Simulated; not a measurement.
Geometry (Å), basis cc-pVQZ:
```xyz
3

O     -1.41871     0.58902     0.00233
Se     0.01180    -0.30243     0.00973
O      1.36854     0.69632    -0.04367
```

Output of a run of the program:

```
Functional definition: HF
integrals: 0.13 GiB planned
420 factors; integrals over basis functions are off by at most 1.2e0 eV
490 factors; integrals over basis functions are off by at most 1.3e2 eV
mean field: 0.53 GiB planned
mean field evaluation 1: about -69376.8671 eV, gradient 2.4e1 eV
mean field evaluation 2: about -69378.3894 eV, gradient 1.7e1 eV
mean field evaluation 4: about -69379.2994 eV, gradient 1.1e0 eV
mean field evaluation 8: about -69379.3163 eV, gradient 1.5e-6 eV
mean field evaluation 16: about -69379.2990 eV, gradient 9.1e-1 eV
mean field -69379.31634222 eV, -2549.6428485869 hartree, gradient 1.5e-6 eV, S^2 0.782244; 2 other end points of the search recorded, 0 dependent functions left out
16 core orbitals not correlated
reference -69379.31634222 eV, -2549.6428485869 hartree; 10, 9 occupied and 152, 153 virtual orbitals, 490 factors
second order -19.19102856 eV of doubles, -0.00000000 eV of singles
Total energy: -69398.50737078 eV, -2550.3481058783 hartree
```

Question: Write an input that produces this run.

Answer: One answer among several that fit: 
Input:
```yaml
crystal:
  periodic: [false, false, false]
  atoms:
    - {symbol: O, position_ang: [-1.41870754, 0.58902210, 0.00232765]}
    - {symbol: Se, position_ang: [0.01180350, -0.30243437, 0.00972876]}
    - {symbol: O, position_ang: [1.36854264, 0.69632397, -0.04367488]}
basis:
  gaussian:
    orbitals: cc-pVQZ
    fitting: {mean_field: def2-universal-jkfit, correlation: cc-pVQZ-RIFIT.json}
total_charge: -1
magnetization: {spin_polarized: true, initial_magnetization: 1}
correlation: {method: mp2, electrons: outside_noble_gas}
```
A basis named .json is the Basis Set Exchange file of that set.
